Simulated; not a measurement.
All-electron atom: Mc in [Rn] 5f14 6d10 7s2 7p3 (a chosen configuration; the ground configuration is not known).

Method: scalar-relativistic Kohn-Sham, LDA (Slater exchange, Perdew-Wang correlation), spin-polarised, spherical densities, point nucleus; open shells are filled with parallel spins first (spin-orbit coupling, left out, can overturn this in heavy ions); computed with a radial shooting solver on a logarithmic mesh with Libxc functionals.

Energy parts (hartree):
| part | energy |
|---|---|
| total | -50632.5961 |
| kinetic | 70657.2424 |
| electron-nucleus | -138358.7986 |
| Hartree | 17766.5781 |
| exchange-correlation | -697.6181 |

Orbitals (lengths in bohr, moments of r in powers of bohr):
| orbital | occ. | eigenvalue (hartree) | <r^4> | <r> |
|---|---|---|---|---|
| 1s up | 1 | -7681.995 | 5.039e-08 | 0.009183 |
| 1s down | 1 | -7681.994 | 5.039e-08 | 0.009183 |
| 2s up | 1 | -1587.173 | 6.013e-06 | 0.03873 |
| 2s down | 1 | -1587.172 | 6.013e-06 | 0.03873 |
| 2p up | 3 | -1153.958 | 8.060e-06 | 0.04014 |
| 2p down | 3 | -1153.957 | 8.060e-06 | 0.04014 |
| 3s up | 1 | -427.9434 | 0.0002175 | 0.1018 |
| 3s down | 1 | -427.9430 | 0.0002175 | 0.1018 |
| 3p up | 3 | -313.1788 | 0.0003490 | 0.1132 |
| 3p down | 3 | -313.1783 | 0.0003490 | 0.1132 |
| 3d up | 5 | -250.2046 | 0.0002849 | 0.1048 |
| 3d down | 5 | -250.2042 | 0.0002849 | 0.1048 |
| 4s up | 1 | -124.0681 | 0.004057 | 0.2173 |
| 4s down | 1 | -124.0675 | 0.004057 | 0.2173 |
| 4p up | 3 | -87.12314 | 0.007039 | 0.2481 |
| 4p down | 3 | -87.12249 | 0.007039 | 0.2481 |
| 4d up | 5 | -63.21258 | 0.008585 | 0.2564 |
| 4d down | 5 | -63.21192 | 0.008585 | 0.2564 |
| 4f up | 7 | -41.50590 | 0.007658 | 0.2426 |
| 4f down | 7 | -41.50527 | 0.007658 | 0.2426 |
| 5s up | 1 | -33.27949 | 0.05725 | 0.4264 |
| 5s down | 1 | -33.27841 | 0.05725 | 0.4264 |
| 5p up | 3 | -20.89882 | 0.1107 | 0.5005 |
| 5p down | 3 | -20.89769 | 0.1107 | 0.5005 |
| 5d up | 5 | -12.09005 | 0.1865 | 0.5626 |
| 5d down | 5 | -12.08865 | 0.1864 | 0.5626 |
| 6s up | 1 | -6.60270 | 0.9206 | 0.8554 |
| 6s down | 1 | -6.59993 | 0.9203 | 0.8554 |
| 5f up | 7 | -4.10116 | 0.4030 | 0.6562 |
| 5f down | 7 | -4.09932 | 0.4027 | 0.6562 |
| 6p up | 3 | -3.15428 | 2.409 | 1.077 |
| 6p down | 3 | -3.15101 | 2.396 | 1.076 |
| 6d up | 5 | -0.80030 | 10.22 | 1.478 |
| 6d down | 5 | -0.78782 | 9.663 | 1.464 |
| 7s up | 1 | -0.71202 | 33.29 | 2.048 |
| 7s down | 1 | -0.67824 | 31.54 | 2.021 |
| 7p up | 3 | -0.17984 | 237.9 | 3.236 |
| 7p down | 0 | -0.12868 | 297.2 | 3.332 |

The highest occupied level is 7p up at -4.894 eV. Spin moment in Bohr magnetons: 3. The density falls to 0.001 e/bohr^3 at r = 4.90 bohr.

Timing: the calculation behind this needed 0.45 s (wall time) on one thread (processor not recorded).
